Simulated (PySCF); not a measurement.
Values are calculated unless marked as measured or tabulated.
Ga3BH6(+)

The system: Ga3BH6(+), a small molecule; charge +1, doublet. The structure, one conformer, was relaxed in the gas phase by PBE0-D3(BJ)/def2-SVP. No frequency run checks that it is a minimum.

SMILES: [GaH2][B]([GaH2])[GaH2] (charge +1)

```xyz
10

B     0.115   -0.163    0.102
Ga    0.519    1.500   -1.221
Ga    1.459   -1.508    1.043
Ga   -2.036    0.071    0.117
H     0.814    2.770   -0.377
H     0.581    1.016   -2.694
H     1.786   -2.795    0.232
H     1.963   -1.054    2.442
H    -2.456    0.920    1.349
H    -2.704   -0.783   -0.992
```
(Å; atoms numbered from 1)

EPR values by unrestricted B3LYP, IGLO-III on B, def2-TZVP-core on Ga, pcH-1 on H (-core: s and p functions uncontracted, three tight s functions added).

(1) Predict g and the largest hyperfine couplings. Where does the spin sit?

(2) How do the isotropic couplings move with BHandHLYP?

## Answers

(1) g = 1.9485, 2.0083, 2.0160. The spin sits on B1 (58 %, bonded to 3 Ga) by Mulliken populations.
```
atom  isotope  isotropic (MHz)  dipolar, principal values (MHz)
 Ga2     69Ga            -93.6              -68.4, -60.1, 128.4
 Ga4     69Ga            -87.0              -63.5, -54.2, 117.7
  B1      11B             10.1               -37.4, -34.4, 71.9
  H5       1H             74.3                   -3.2, 0.7, 2.5
  H6       1H             67.1                   -3.2, 0.6, 2.6
  H9       1H             66.7                   -3.1, 0.6, 2.5
```

(2) Ga2 -93.6 to -93.9 MHz, Ga4 -87.0 to -84.7 MHz, B1 10.1 to 1.8 MHz, H5 74.3 to 74.0 MHz.

Hyperfine couplings lack scalar relativity, which matters from Cu on.

Of two timed runs behind this (inputs of 10 atoms), the shorter took 4.2 min of wall time and the longer 4.5 min, on one thread of Intel Xeon 6975P-C. The hosts were shared with other jobs, which can slow a run.
